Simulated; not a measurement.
## Ligand exchange: In(CH3)2(NH2) + C2H6O → In(CH3)2(OH) + C2H7N

Gas-phase species: In(CH3)2(NH2), singlet; C2H6O (ethanol) `CCO`, singlet; In(CH3)2(OH), singlet; C2H7N (ethanamine) `CCN`, singlet. The partners trade NH2 for OH: In–NH2 and C–OH bonds give way to In–OH and C–NH2.

Shapes, held fixed at every level: PBE0-D4/def2-TZVP. Flexible molecules stand in one conformer, not always the lowest. Programs: an electronic-structure code. Electronic energies: no zero-point or thermal term.

(1) Estimate ΔE of this reaction.

Answers

(1) The highest level, CCSD(T)/def2-TZVPP, gives ΔE = -34.5 kJ/mol; the levels span -39.6 to -31.1. The column of differences is taken from that level and isn't an error. No measured value is set beside it here. For atoms past krypton def2 sets carry core potentials with scalar relativity. Outer-core shells of In are correlated, in sets that cover them unevenly.

```
                level                   kind  ΔE (kJ/mol)  less CCSD(T)/def2-TZVPP
          HF/def2-SVP           Hartree–Fock        -31.1                     +3.4
  B3LYP-D4/def2-TZVPP          global hybrid        -36.6                     -2.1
   PBE0-D4/def2-TZVPP          global hybrid        -35.5                     -1.0
r2SCAN0-D4/def2-TZVPP          global hybrid        -35.3                     -0.8
         MP2/def2-SVP    perturbation theory        -39.6                     -5.1
        CCSD/def2-SVP  coupled cluster or CI        -35.8                     -1.3
      CCSD/def2-TZVPP  coupled cluster or CI        -33.7                     +0.8
   CCSD(T)/def2-TZVPP  coupled cluster or CI        -34.5                      0.0
```

Time and hardware: 23 timed runs behind this (inputs of 9 to 12 atoms) needed 1.2 s to 3.7 min of wall time each (median 3.4 s), on 2 to 4 threads of Arm Neoverse V2 (where recorded). Among them: PBE0-D4/def2-TZVPP single point (4 runs), 1.2 to 2.7 s each; PBE0-D4/def2-TZVP vibrational analysis (3 runs), 47 s to 2.6 min each. Each time covers all that its run computed. Some hosts were shared, and the program was a development build.
